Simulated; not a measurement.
This geometry of C2H6AlF + H2 (12 atoms, charge 0, multiplicity 1) is a first-order saddle point.

Method: RKS LDA/6-31G* in the program.

```xyz
12
Properties=species:S:1:pos:R:3
Al -0.023 -0.318 0.064
C -0.125 -0.118 2.135
H -1.183 -0.068 2.449
H 0.457 -0.608 2.938
H 0.285 0.915 2.097
F 1.436 0.249 -0.488
C -1.706 0.004 -0.820
H -2.515 -0.590 -0.358
H -1.990 1.071 -0.754
H -1.659 -0.261 -1.891
H 0.172 -2.032 0.486
H 0.098 -1.389 1.347
```

**Question.** Which two structures does it join? (They come from a converged band through this point; their orientation in space is the band's.)

**Answer.** Bonds broken: Al1–C2, H11–H12. Bonds formed: Al1–H11, C2–H12. C2H6AlF + H2 becomes CH4 + CH4AlF.

Initial state:

```xyz
12
Properties=species:S:1:pos:R:3
Al -0.076 0.051 0.320
C -0.019 0.211 2.254
H -0.927 -0.194 2.737
H 0.859 -0.304 2.685
H 0.062 1.274 2.552
F 1.386 0.177 -0.471
C -1.658 0.006 -0.806
H -2.524 -0.455 -0.295
H -1.959 1.032 -1.092
H -1.480 -0.546 -1.748
H -0.392 -2.218 0.195
H -0.023 -2.178 0.873
```

Final state:

```xyz
12
Properties=species:S:1:pos:R:3
Al 0.078 -0.672 -0.309
C -0.160 -0.184 2.228
H -1.134 0.328 2.233
H 0.254 -0.237 3.249
H 0.572 0.384 1.616
F 1.356 0.399 -0.421
C -1.705 -0.026 -0.701
H -2.478 -0.670 -0.241
H -1.862 1.009 -0.346
H -1.891 -0.025 -1.792
H 0.500 -2.215 -0.204
H -0.283 -1.236 1.893
```

**Question.** How far does it lie above each of them?

**Answer.** 0.90 eV above the first and 1.30 eV above the second. This is the barrier of this one path; another mechanism may lie lower. The orbitals stay closed-shell, which can raise the energy where a bond breaks towards radicals; this wasn't checked here.

Run time: 2.1 min on 1 thread of Arm Neoverse V2, with other jobs on the host, peak memory 0.12 GiB.
